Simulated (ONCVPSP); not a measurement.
**Building the ONCV potential for neptunium (Np) (PBEsol, scalar-relativistic).**

ONCVPSP 4.0.1 was run on this input:

```
# ATOM AND REFERENCE CONFIGURATION
# atsym  z   nc   nv     iexc    psfile
  Np 93.00   14    4  -116133      upf
#
#   n    l    f
    1    0    2.00
    2    0    2.00
    2    1    6.00
    3    0    2.00
    3    1    6.00
    3    2   10.00
    4    0    2.00
    4    1    6.00
    4    2   10.00
    4    3   14.00
    5    0    2.00
    5    1    6.00
    5    2   10.00
    6    0    2.00
    5    3    4.00
    6    1    6.00
    6    2    1.00
    7    0    1.00
#
# PSEUDOPOTENTIAL AND OPTIMIZATION
# lmax
    3
#
#   l,   rc,      ep,       ncon, nbas, qcut
    0    3.40    0.00    4    7    1.70
    1    2.55    0.00    4    9    6.40
    2    2.60    0.00    4    8    3.80
    3    1.25    0.00    4    7    8.80
#
# LOCAL POTENTIAL
# lloc, lpopt,  rc(5),   dvloc0
    4    5    0.80   -1.00
#
# VANDERBILT-KLEINMAN-BYLANDER PROJECTORs
# l, nproj, debl
    0    2    1.30
    1    1    1.80
    2    3    2.00
    3    2    1.90
#
# MODEL CORE CHARGE
# icmod, fcfact, rcfact
    1    0.70    0.00
#
# LOG DERIVATIVE ANALYSIS
# epsh1, epsh2, depsh
   -3.00    5.00    0.02
#
# OUTPUT GRID
# rlmax, drl
    6.00    0.01
#
# TEST CONFIGURATIONS
# ncnf
    4
# nvcnf
#   n    l    f
    4
    5    3    4.00
    6    1    6.00
    6    2    1.00
    7    0    2.00
#
    4
    5    3    4.00
    6    1    6.00
    6    2    1.00
    7    0    0.00
#
    4
    5    3    4.00
    6    1    6.00
    6    2    0.00
    7    0    0.00
#
    4
    5    3    4.00
    6    1    6.00
    6    2    0.00
    7    0    2.00
#
```

Command:

```bash
oncvpsp.x < Np.dat > Np.out
```

Output (shortened: citation, most of the input echo, consistency checks and plot data are left out):

```
ONCVPSP  (Optimized Norm-Conservinng Vanderbilt PSeudopotential)
scalar-relativistic version 4.0.1

#   n    l    f        energy (Ha)
    1    0    2.00    -4.3804515E+03
    2    0    2.00    -8.2265076E+02
    2    1    6.00    -6.8042390E+02
    3    0    2.00    -2.0864239E+02
    3    1    6.00    -1.6929480E+02
    3    2   10.00    -1.3585487E+02
    4    0    2.00    -5.3705563E+01
    4    1    6.00    -4.0865987E+01
    4    2   10.00    -2.8184460E+01
    4    3   14.00    -1.4810503E+01
    5    0    2.00    -1.2205969E+01
    5    1    6.00    -8.2114435E+00
    5    2   10.00    -4.0711426E+00
    6    0    2.00    -2.0656860E+00
    5    3    4.00    -3.8415181E-01
    6    1    6.00    -1.1099577E+00
    6    2    1.00    -2.9140359E-01
    7    0    1.00    -3.4834397E-01

Reference configufation results
  iterations    26
  all-electron total energy (Ha)   -2.87600988D+04

Begin loop to  construct optimized pseudo wave functions
and semi-local pseudopoentials for all angular momenta

   Wellstate for l =  0  n =  9
     eigenvalue =   0.9517
     asymptotic potential =   1.4517
     half-point radius =  6.0574

Calculating optimized projector #   1

 for l=   0

    Fraction of norm inside rc  0.438656
    Optimizing pswf for qcut=   1.70 a_B^-1,  ecut=   1.44 Ha
    Residual kinetic energy error=  5.28D-03 Ha

    Energy error per electron        Cutoff
         Ha          eV             Ha
         0.01000     0.27211        1.23
         0.00100     0.02721        3.86
         0.00010     0.00272        8.92
         0.00001     0.00027       10.89

Calculating optimized projector #   2

 for l=   0

    Fraction of norm inside rc  0.162854
    Optimizing pswf for qcut=   1.70 a_B^-1,  ecut=   1.44 Ha
    Residual kinetic energy error=  1.90D-01 Ha

    Energy error per electron        Cutoff
         Ha          eV             Ha
         0.01000     0.27211        3.95
         0.00100     0.02721        9.37
         0.00010     0.00272       11.89
         0.00001     0.00027       13.48

Calculating optimized projector #   1

 for l=   1

    Fraction of norm inside rc  0.897571
    Optimizing pswf for qcut=   6.40 a_B^-1,  ecut=  20.47 Ha
    Residual kinetic energy error=  9.23D-09 Ha

    Energy error per electron        Cutoff
         Ha          eV             Ha
         0.01000     0.27211        6.63
         0.00100     0.02721       11.04
         0.00010     0.00272       13.73
         0.00001     0.00027       15.89

   Wellstate for l =  2  n =  8
     eigenvalue =   1.7086
     asymptotic potential =   2.2086
     half-point radius =  4.4425

   Wellstate for l =  2  n =  9
     eigenvalue =   3.7086
     asymptotic potential =   4.2086
     half-point radius =  4.1894

Calculating optimized projector #   1

 for l=   2

    Fraction of norm inside rc  0.460609
    Optimizing pswf for qcut=   3.80 a_B^-1,  ecut=   7.21 Ha
    Residual kinetic energy error=  1.13D-05 Ha

    Energy error per electron        Cutoff
         Ha          eV             Ha
         0.01000     0.27211        3.59
         0.00100     0.02721        4.91
         0.00010     0.00272        6.05
         0.00001     0.00027        8.02

Calculating optimized projector #   2

 for l=   2

    Fraction of norm inside rc  0.155472
    Optimizing pswf for qcut=   3.80 a_B^-1,  ecut=   7.21 Ha
    Residual kinetic energy error=  1.12D-04 Ha

    Energy error per electron        Cutoff
         Ha          eV             Ha
         0.01000     0.27211        4.87
         0.00100     0.02721        5.71
         0.00010     0.00272       10.08
         0.00001     0.00027       37.61

Calculating optimized projector #   3

 for l=   2

    Fraction of norm inside rc  0.166502
    Optimizing pswf for qcut=   3.80 a_B^-1,  ecut=   7.21 Ha
    Residual kinetic energy error=  7.18D-03 Ha

    Energy error per electron        Cutoff
         Ha          eV             Ha
         0.01000     0.27211        7.50
         0.00100     0.02721       10.44
         0.00010     0.00272       19.32
         0.00001     0.00027       40.68

   Wellstate for l =  3  n =  6
     eigenvalue =   1.5158
     asymptotic potential =   2.0158
     half-point radius =  2.5230

Calculating optimized projector #   1

 for l=   3

    Fraction of norm inside rc  0.495711
    Optimizing pswf for qcut=   8.79 a_B^-1,  ecut=  38.66 Ha
    Residual kinetic energy error=  1.55D-02 Ha

    Energy error per electron        Cutoff
         Ha          eV             Ha
         0.01000     0.27211       41.52
         0.00100     0.02721      113.47
         0.00010     0.00272      133.26
         0.00001     0.00027      178.44

Calculating optimized projector #   2

 for l=   3

    Fraction of norm inside rc  0.140721
    Optimizing pswf for qcut=   8.79 a_B^-1,  ecut=  38.66 Ha
    Residual kinetic energy error=  1.26D-02 Ha

    Energy error per electron        Cutoff
         Ha          eV             Ha
         0.01000     0.27211       39.57
         0.00100     0.02721       63.84
         0.00010     0.00272      114.59
         0.00001     0.00027      173.91

Construct Vanderbilt / Kleinmman-Bylander projectors

B matrix Hermiticity error, ll=   0
   1   2   -6.2745E-05

  Orthonormal projector coefficients  1.4656E+01  1.2583E+00

B matrix Hermiticity error, ll=   2
   1   2   -1.3295E-04
   1   3    1.8802E-04
   2   3    1.5765E-04

  Orthonormal projector coefficients  1.1815E+01  1.4792E+00  2.0512E-01

B matrix Hermiticity error, ll=   3
   1   2    4.3391E-04

  Orthonormal projector coefficients -2.3681E+01  1.2490E+01

Model core correction analysis
  based on d2Exc/dn_idn_j

d2excae - all-electron derivatives

   -1.504041D-02   -1.248058D-02   -5.560395D-03   -2.578893D-03
   -1.246750D-02   -1.943797D-02   -1.072518D-02   -3.577055D-03
   -5.673248D-03   -1.100454D-02   -1.455054D-02   -9.563281D-03
   -2.848050D-03   -4.124656D-03   -1.060072D-02   -1.002767D-02

d2excps - pseudofunction derivatives with no core correction

   -3.620898D-02   -2.111685D-02   -7.274033D-03   -2.539004D-03
   -2.110445D-02   -2.329657D-02   -1.200789D-02   -4.453502D-03
   -7.389720D-03   -1.229398D-02   -1.508144D-02   -1.034118D-02
   -2.814554D-03   -5.014302D-03   -1.140359D-02   -1.025903D-02

rms 2nd derivative error    6.247586E-03

Polynomial model core charge

d2excps - pseudofunction derivatives with core correction

   -1.679345D-02   -1.368866D-02   -6.004250D-03   -2.298561D-03
   -1.367562D-02   -1.869332D-02   -1.087785D-02   -4.250922D-03
   -6.117079D-03   -1.115720D-02   -1.453872D-02   -1.013907D-02
   -2.567643D-03   -4.798604D-03   -1.117641D-02   -1.009539D-02

rms 2nd derivative error    7.382596E-04

Pseudoatom total energy  -42.814371

Diagnostic tests using Vanderbilt-Kleinman-Bylander pseudopotentials
  1 or more projectors used as specified by nproj input data

   l    rcore       rmatch      e in        delta e   norm test  slope test

   0   3.4023423   3.5056448  -0.3483440  -0.0000004   1.0000161   1.0000247
   0   3.4023423   3.5056448   0.9516560   0.0000051   1.0006303   1.0006303

   1   2.5531418   2.6306607  -1.1099577  -0.0000007   0.9999978   1.0000005

   2   2.6149708   2.6943670  -0.2914036   0.0000006   1.0000407   1.0000466
   2   2.6149708   2.6943670   1.7085964   0.0000262   1.0002240   1.0002240
   2   2.6149708   2.6943670   3.7085964   0.0000352   1.0003123   1.0003123

   3   1.2528966   1.2909372  -0.3841518   0.0000230   1.0001752   1.0000413
   3   1.2528966   1.2909372   1.5158482  -0.0000997   1.0005984   1.0005984

 Testing for bound ghosts
   n   l    E NL Schr. Eq   E Basis Diag.   E Cutoff

       0                      -28.486150     16.14  WARNING - GHOST(-)
       0                       -7.395025     16.14  WARNING - GHOST(-)
   1   0       -0.348344       -0.348168     16.14

       1                      -16.641769     46.66  WARNING - GHOST(-)
   2   1       -1.109958       -1.109954     46.66

       2                       -2.373241     64.70  WARNING - GHOST(-)
   3   2       -0.291403       -0.289918     64.70

   4   3       -0.384129       -0.371227    188.19

 Testing for highly-localized positive-energy ghosts
       l    <radius>/rc     E Basis Diag.   E Cutoff

       0        0.318941        1.054408     16.14  WARNING - GHOST(+)

       3        0.917133       32.567731    188.19  WARNING - GHOST(+)

Test configuration 0

   n   l     f        eae           eps        diff
   1   0  2.0000-4380.45150609
   2   0  2.0000 -822.65076397
   2   1  6.0000 -680.42389962
   3   0  2.0000 -208.64238990
   3   1  6.0000 -169.29479947
   3   2 10.0000 -135.85486769
   4   0  2.0000  -53.70556320
   4   1  6.0000  -40.86598677
   4   2 10.0000  -28.18445973
   4   3 14.0000  -14.81050286
   5   0  2.0000  -12.20596883
   5   1  6.0000   -8.21144347
   5   2 10.0000   -4.07114258
   6   0  2.0000   -2.06568597
   5   3  4.0000   -0.38415181   -0.38412880    2.30D-05
   6   1  6.0000   -1.10995765   -1.10995836   -7.04D-07
   6   2  1.0000   -0.29140359   -0.29140303    5.56D-07
   7   0  1.0000   -0.34834397   -0.34834435   -3.75D-07

    Total energies and differences
      AE_ref= -2.87600988D+04  AE_tst= -2.87600988D+04  dif=  0.00D+00
      PS_ref= -4.28143713D+01  PS_tst= -4.28143713D+01  dif= -1.42D-14
      PSP excitation error=  1.42D-14

Test configuration 1

   n   l     f        eae           eps        diff
   1   0  2.0000-4380.22343445
   2   0  2.0000 -822.42367676
   2   1  6.0000 -680.19679426
   3   0  2.0000 -208.41567901
   3   1  6.0000 -169.06808732
   3   2 10.0000 -135.62817588
   4   0  2.0000  -53.47875382
   4   1  6.0000  -40.63917372
   4   2 10.0000  -27.95766433
   4   3 14.0000  -14.58374855
   5   0  2.0000  -11.97922751
   5   1  6.0000   -7.98465919
   5   2 10.0000   -3.84429489
   6   0  2.0000   -1.83793266
   5   3  4.0000   -0.15765829   -0.16022920   -2.57D-03
   6   1  6.0000   -0.88243411   -0.88386499   -1.43D-03
   6   2  1.0000   -0.08403127   -0.08419352   -1.62D-04
   7   0  2.0000   -0.15938908   -0.15920463    1.84D-04

    Total energies and differences
      AE_ref= -2.87600988D+04  AE_tst= -2.87603508D+04  dif= -2.52D-01
      PS_ref= -4.28143713D+01  PS_tst= -4.30663522D+01  dif= -2.52D-01
      PSP excitation error=  2.80D-05

Test configuration 2

   n   l     f        eae           eps        diff
   1   0  2.0000-4380.71503565
   2   0  2.0000 -822.91289968
   2   1  6.0000 -680.68605926
   3   0  2.0000 -208.90384958
   3   1  6.0000 -169.55625761
   3   2 10.0000 -136.11631680
   4   0  2.0000  -53.96711606
   4   1  6.0000  -41.12753801
   4   2 10.0000  -28.44598256
   4   3 14.0000  -15.07195567
   5   0  2.0000  -12.46728797
   5   1  6.0000   -8.47279341
   5   2 10.0000   -4.33255158
   6   0  2.0000   -2.32786386
   5   3  4.0000   -0.64415242   -0.64013014    4.02D-03
   6   1  6.0000   -1.37023174   -1.36831621    1.92D-03
   6   2  1.0000   -0.52517320   -0.52514592    2.73D-05

    Total energies and differences
      AE_ref= -2.87600988D+04  AE_tst= -2.87596491D+04  dif=  4.50D-01
      PS_ref= -4.28143713D+01  PS_tst= -4.23641542D+01  dif=  4.50D-01
      PSP excitation error= -5.24D-04

Test configuration 3

   n   l     f        eae           eps        diff
   1   0  2.0000-4381.07449506
   2   0  2.0000 -823.27326777
   2   1  6.0000 -681.04646381
   3   0  2.0000 -209.26194518
   3   1  6.0000 -169.91432082
   3   2 10.0000 -136.47471421
   4   0  2.0000  -54.32477108
   4   1  6.0000  -41.48516920
   4   2 10.0000  -28.80362056
   4   3 14.0000  -15.42938907
   5   0  2.0000  -12.82401485
   5   1  6.0000   -8.82957582
   5   2 10.0000   -4.68986129
   6   0  2.0000   -2.68425647
   5   3  4.0000   -0.99600455   -0.99033784    5.67D-03
   6   1  6.0000   -1.71626288   -1.71454183    1.72D-03

    Total energies and differences
      AE_ref= -2.87600988D+04  AE_tst= -2.87589760D+04  dif=  1.12D+00
      PS_ref= -4.28143713D+01  PS_tst= -4.16905268D+01  dif=  1.12D+00
      PSP excitation error= -1.03D-03

Test configuration 4

   n   l     f        eae           eps        diff
   1   0  2.0000-4380.49981256
   2   0  2.0000 -822.70111290
   2   1  6.0000 -680.47425641
   3   0  2.0000 -208.69175618
   3   1  6.0000 -169.34414955
   3   2 10.0000 -135.90446179
   4   0  2.0000  -53.75471164
   4   1  6.0000  -40.91515136
   4   2 10.0000  -28.23367377
   4   3 14.0000  -14.85962478
   5   0  2.0000  -12.25515294
   5   1  6.0000   -8.26082322
   5   2 10.0000   -4.12121581
   6   0  2.0000   -2.11670704
   5   3  4.0000   -0.43287319   -0.43646683   -3.59D-03
   6   1  6.0000   -1.15647783   -1.15908752   -2.61D-03
   7   0  2.0000   -0.37214807   -0.37178537    3.63D-04

    Total energies and differences
      AE_ref= -2.87600988D+04  AE_tst= -2.87601518D+04  dif= -5.30D-02
      PS_ref= -4.28143713D+01  PS_tst= -4.28668802D+01  dif= -5.25D-02
      PSP excitation error= -4.49D-04
```

Note: ghosts flagged at negative energy: s at -775.1 eV, s at -201.2 eV, p at -452.8 eV, d at -64.6 eV; GHOST(+) flagged for s at 28.7 eV. A true bound ghost makes a file unfit for plane-wave use.

The run took about 7.8 s on one core of a shared server CPU.
